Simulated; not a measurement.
Valence configurations of No II (all share [Rn]). Method: Dirac Kohn-Sham, PBEsol, spin-unpolarised, spherical densities, point nucleus; open shells are shared between the two j in proportion to 2j + 1; computed with a radial shooting solver on a logarithmic mesh with Libxc functionals. Energies are relative to 5f14 7s1; eigenvalues in eV.

valence           E (eV)  e(5f5/2)  e(5f7/2)  e(6d3/2)  e(6d5/2)  e(7p1/2)
5f14 7s1           0.000   -13.955   -11.620         -         -         -
5f14 6d0.5 7s0.5   1.883   -13.541   -11.207    -6.181    -5.572         -
5f14 6d1           3.783   -13.180   -10.847    -5.965    -5.377         -
5f13 7s2           5.055   -20.192   -17.741         -         -         -
5f13 6d1 7s1       8.295   -18.957   -16.510    -7.999    -7.181         -
5f13 6d2          11.691   -17.901   -15.457    -7.349    -6.583         -
5f12 6d2 7s1      20.152   -23.941   -21.383    -9.394    -8.394         -
5f12 7s1 7p2      27.422   -30.315   -27.742         -         -    -9.737
5f11 6d3 7s1      35.710   -28.959   -26.290   -10.690    -9.512         -
5f10 6d3 7s1 7p1  60.191   -37.385   -34.600   -14.367   -12.887    -9.201

NIST lists [Rn] 5f14 7s1 as the ground configuration; this level of theory agrees among the configurations tried. The energies are those of spherical spin-averaged densities, not of single terms.

Time and hardware: 10 timed runs behind this needed 0.3 to 0.33 s of wall time each (median 0.32 s), on one thread (processor not recorded).
